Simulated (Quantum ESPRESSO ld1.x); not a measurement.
The numbers below are computed, except where a source is named.
Species: Cf. Configuration: [Rn] 5f10 7s2 (the NIST ground configuration). Level of theory: scalar-relativistic Kohn-Sham, LDA (Slater exchange, VWN5 correlation), spin-polarised, spherical densities, point nucleus; open shells are filled with parallel spins first (ld1.x of Quantum ESPRESSO 7.5).

Unscreened Slater integrals over Kohn-Sham orbitals (eV). They are taken over the spin-up orbitals.

| integral | value |
|---|---|
| F0(7s,7s) | 6.3876 |
| F0(7s,5f) | 8.1653 |
| G3(7s,5f) | 0.43280 |
| F0(7s,6p) | 7.9507 |
| G1(7s,6p) | 0.76000 |
| F0(5f,5f) | 21.079 |
| F2(5f,5f) | 10.274 |
| F4(5f,5f) | 6.6558 |
| F6(5f,5f) | 4.8696 |
| F0(5f,6p) | 16.737 |
| F2(5f,6p) | 7.3030 |
| G2(5f,6p) | 4.8671 |
| G4(5f,6p) | 3.5532 |
| F0(6p,6p) | 14.845 |
| F2(6p,6p) | 8.0627 |

Derived for the open shells (J is the average intra-shell exchange parameter used in DFT+U). 5f: F4/F2 = 0.648, F6/F2 = 0.474, J = (286 F2 + 195 F4 + 250 F6)/6435 = 0.8475 eV.

The calculation behind this took 1.1 s of wall time on one thread (processor not recorded).
